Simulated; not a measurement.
Species: Pa4+. Configuration: [Xe] 4f14 5d10 5f1 6s1.75 6p6 6d0.25 (fractional occupations, a model configuration). Method: scalar-relativistic Kohn-Sham, SOGGA, spin-polarised, spherical densities, finite nucleus; open shells are filled with parallel spins first (spin-orbit coupling, left out, can overturn this in heavy ions); Fermi nuclear charge, rms radius 5.6995 fm; computed with a radial shooting solver on a logarithmic mesh with Libxc functionals.

Unscreened Slater integrals over Kohn-Sham orbitals (cm^-1). They are taken over the spin-up orbitals.

F0(6d,6d): 83652
F2(6d,6d): 45692
F4(6d,6d): 31153
F0(6d,5f): 99064
F2(6d,5f): 38182
F4(6d,5f): 21692
G1(6d,5f): 23190
G3(6d,5f): 18019
G5(6d,5f): 13798
F0(6d,6p): 94014
F2(6d,6p): 47191
G1(6d,6p): 52085
G3(6d,6p): 33258
F0(6d,6s): 98164
G2(6d,6s): 27422
F0(5f,5f): 144830
F2(5f,5f): 72712
F4(5f,5f): 47439
F6(5f,5f): 34776
F0(5f,6p): 123270
F2(5f,6p): 58094
G2(5f,6p): 41177
G4(5f,6p): 30322
F0(5f,6s): 137800
G3(5f,6s): 46775
F0(6p,6p): 112270
F2(6p,6p): 61938
F0(6p,6s): 121110
G1(6p,6s): 76830
F0(6s,6s): 133710

Derived for the open shells (J is the average intra-shell exchange parameter used in DFT+U). 5f: F4/F2 = 0.652, F6/F2 = 0.478, J = (286 F2 + 195 F4 + 250 F6)/6435 = 6020 cm^-1. 6d: Racah B = F2/49 - 5 F4/441 = 579.3 cm^-1, C = 35 F4/441 = 2472 cm^-1, C/B = 4.27, F4/F2 = 0.682, J = (F2 + F4)/14 = 5489 cm^-1.

Timing: the calculation behind this took 0.37 s of wall time on one thread (processor not recorded).
